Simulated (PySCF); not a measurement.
C₅H₆O₂.

```xyz
13

C     -1.4683    -1.1581     0.3049
C     -0.9405     0.2230     0.5582
O     -1.3897     0.9781     1.3846
C      0.2592     0.6699    -0.2602
C      1.5984     0.2341     0.2897
C      1.7146    -0.4861    -0.8364
O      0.5223    -0.1522    -1.4277
H     -0.6502    -1.8935     0.3365
H     -2.2322    -1.4001     1.0537
H     -1.8984    -1.2096    -0.7071
H      0.1549     1.7296    -0.5397
H      2.1675     0.4322     1.1924
H      2.4176    -1.1626    -1.3275
```
Charge 0, spin multiplicity 1.

The structure is a stationary point at PBE0-D3(BJ)/def2-SVP. The structure was generated by enumeration; whether it is a known compound was not checked. The values are those of a single conformer.

These are PySCF with PBE/pcSseg-1 values and carry that method's errors. Non-relativistic, no solvent.

### Question
Give the absolute GIAO shielding of each atom: isotropic value and principal components (ppm). (Estimate from the structure and the level; the computed values follow.)

### Answer

| atom | σ(iso) | σ11 | σ22 | σ33 | span |
|---|---|---|---|---|---|
| C1 | 155.2 | 132.4 | 149.5 | 183.5 | 51.1 |
| C2 | -26.8 | -109.3 | -54.2 | 83.0 | 192.3 |
| O3 | -333.5 | -926.3 | -400.8 | 326.5 | 1252.8 |
| C4 | 82.4 | 68.4 | 71.8 | 106.9 | 38.5 |
| C5 | 69.4 | -18.2 | 85.9 | 140.5 | 158.7 |
| C6 | 15.3 | -61.3 | 23.8 | 83.4 | 144.8 |
| O7 | 122.6 | 27.5 | 63.3 | 277.1 | 249.6 |
| H8 | 28.4 | 24.5 | 29.9 | 30.8 | 6.2 |
| H9 | 29.6 | 26.7 | 27.7 | 34.4 | 7.6 |
| H10 | 28.9 | 25.0 | 28.8 | 32.7 | 7.6 |
| H11 | 25.8 | 23.6 | 25.9 | 28.0 | 4.4 |
| H12 | 25.5 | 24.1 | 25.5 | 26.8 | 2.7 |
| H13 | 24.1 | 23.1 | 23.5 | 25.8 | 2.7 |
